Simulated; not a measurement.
Results of a calculation; reference values are marked as such.
Spin polarisation of the 7p3 shell in neutral moscovium. Start: [Rn] 5f14 6d10 7s2 7p(up 1.5, down 1.5); electrons of 7p are moved from spin down to spin up, other shells keep equal spins. Level of theory: non-relativistic Kohn-Sham, TPSS, spin-polarised, spherical densities, point nucleus; meta-GGA in the generalised Kohn-Sham scheme (a radial shooting solver on a logarithmic mesh with Libxc functionals).

| moment (Bohr magnetons) | E - E(0) (eV) | e(7p up) (eV) | e(7p down) (eV) | 7s down minus up (eV) | 6d down minus up (eV) | 6p down minus up (eV) |
|---|---|---|---|---|---|---|
| 0 | 0.000 | -4.555 | -4.555 | 0.000 | 0.000 | 0.000 |
| 0.75 | -0.082 | -4.756 | -4.318 | 0.436 | 0.061 | 0.028 |
| 1.5 | -0.330 | -4.927 | -4.039 | 0.887 | 0.121 | 0.054 |
| 2.25 | -0.750 | -5.069 | -3.715 | 1.364 | 0.180 | 0.080 |
| 3 | -1.337 | -5.167 | -3.422 | 1.831 | 0.241 | 0.105 |

At moment 3 the spin-polarisation energy is -1.337 eV and the 7p exchange splitting 1.744 eV, that is 0.581 eV per Bohr magneton; E = -I m^2/4 would give I = 0.594 eV.

Cost: 5 timed runs behind this took 0.38 to 0.4 s of wall time each (median 0.39 s), on one thread (processor not recorded).
